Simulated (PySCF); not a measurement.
C2H5ClOSi, SMILES C=CO[SiH2]Cl. Heavy atoms are numbered as in [CH2:1]=[CH:2][O:3][SiH2:4][Cl:5]. Hydrogens are named by the atom that carries them.

Coordinates come from a B3LYP-D3(BJ)/def2-SVP optimisation. The geometry has at least one imaginary mode, so it is a saddle point at that level. This is a generated structure with no PubChem entry under its InChIKey; it may be hypothetical. The values are those of a single conformer.

Method: CAM-B3LYP/def2-TZVP (PySCF).

Atomic charges (e), one atom of each kind:

```csv
atom,Mulliken,Löwdin,meta-Löwdin
C1 (CH2),-0.32,-0.24,-0.31
C2 (CH),0.06,-0.32,0.10
O3,-0.30,0.13,-0.58
Si4 (SiH2),0.48,-0.09,0.94
Cl5,-0.22,0.23,-0.29
H on C1,0.13,0.13,0.13
H on C2,0.10,0.13,0.10
H on Si4,-0.04,-0.04,-0.12
```

Task: Give the Mayer and Wiberg (Löwdin basis) orders of the bonds. (The exact figures need the calculation; the answer reports its results.)

Result: 
```
bond     Mayer  Wiberg
-------  -----  ------
C1–C2     1.88    2.21
C2–O3     1.03    1.59
O3–Si4    1.10    1.50
Si4–Cl5   1.20    1.86
```
